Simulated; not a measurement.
`BCC(F)Br` at its PBE0-D4/def2-TZVP geometry, where that method's forces vanish. Charge 0, multiplicity 1.

| atom | x (Å) | y (Å) | z (Å) |
| --- | --- | --- | --- |
| B1 | -1.1573 | -0.9268 | -0.3649 |
| C2 | -0.1870 | 0.2905 | -0.4408 |
| C3 | 0.8780 | 0.3169 | 0.6144 |
| F4 | 1.7106 | -0.7494 | 0.4616 |
| Br5 | 1.9610 | 1.9463 | 0.5290 |
| H6 | -1.2164 | -1.6184 | 0.6091 |
| H7 | -1.8983 | -1.1381 | -1.2785 |
| H8 | -0.8333 | 1.1752 | -0.3261 |
| H9 | 0.2588 | 0.4045 | -1.4344 |
| H10 | 0.4840 | 0.2993 | 1.6305 |

(1) For each bond, give half the difference of the two atoms' forces along it (eV/Å; positive pushes the atoms apart) under PBE-D4, r2SCAN-D4, B3LYP-D4, ωB97M-V in def2-TZVPP. (An estimate is asked.)

Answers

(1) The program gave:
```
  bond  length (Å)  PBE-D4  r2SCAN-D4  B3LYP-D4  ωB97M-V
 B1–C2       1.558   -0.12      -0.01      0.07     0.10
 B1–H6       1.196    0.08      -0.03     -0.11    -0.11
 B1–H7       1.195    0.07      -0.03     -0.12    -0.14
 C2–C3       1.499   -0.07      -0.01      0.07     0.13
 C2–H8       1.102    0.16       0.00     -0.07    -0.09
 C2–H9       1.095    0.15      -0.02     -0.07    -0.09
 C3–F4       1.361    0.54       0.29      0.37     0.28
C3–Br5       1.958    0.25       0.24      0.27    -0.10
C3–H10       1.090    0.06      -0.12     -0.22    -0.18
```

B3LYP here is the variant with VWN-RPA as its local correlation; programs differ in this.

Wall times of runs on this molecule (10 atoms): PBE-D4/def2-TZVPP single point, 2.5 s; PBE0-D4/def2-TZVPP single point, 2.7 s; B3LYP-D4/def2-TZVPP single point, 4.1 s; r2SCAN-D4/def2-TZVPP single point, 4.5 s; wB97M-V/def2-TZVPP single point, 11 s; PBE0-D4/def2-TZVP relaxation, 47 s. They ran on 4 threads of Arm Neoverse V2. The hosts were shared with other jobs. The program was a development build.
